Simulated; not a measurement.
The antimony ion Sb2+, configuration [Kr] 4d10 5s2 6s1 (not the ground configuration). Method: Dirac Kohn-Sham, BLYP, spin-unpolarised, spherical densities, finite nucleus; Fermi nuclear charge, rms radius 4.6802 fm; computed with a radial shooting solver on a logarithmic mesh with Libxc functionals.

Unscreened Slater integrals over Kohn-Sham orbitals (cm^-1). Large and small components are both included.

| integral | value |
|---|---|
| F0(6s1/2,6s1/2) | 42912 |
| F0(6s1/2,5s1/2) | 53107 |
| G0(6s1/2,5s1/2) | 3206.2 |
| F0(6s1/2,4d5/2) | 56913 |
| G2(6s1/2,4d5/2) | 2537.7 |
| F0(6s1/2,4d3/2) | 56958 |
| G2(6s1/2,4d3/2) | 2486.6 |
| F0(5s1/2,5s1/2) | 96531 |
| F0(5s1/2,4d5/2) | 117350 |
| G2(5s1/2,4d5/2) | 16293 |
| F0(5s1/2,4d3/2) | 117570 |
| G2(5s1/2,4d3/2) | 15766 |
| F0(4d5/2,4d5/2) | 193120 |
| F2(4d5/2,4d5/2) | 97183 |
| F4(4d5/2,4d5/2) | 64135 |
| F0(4d5/2,4d3/2) | 194300 |
| F2(4d5/2,4d3/2) | 97757 |
| G2(4d5/2,4d3/2) | 97676 |
| G4(4d5/2,4d3/2) | 64473 |
| F0(4d3/2,4d3/2) | 195500 |
| F2(4d3/2,4d3/2) | 98365 |

The run behind this took 0.16 s of wall time on one thread (processor not recorded).
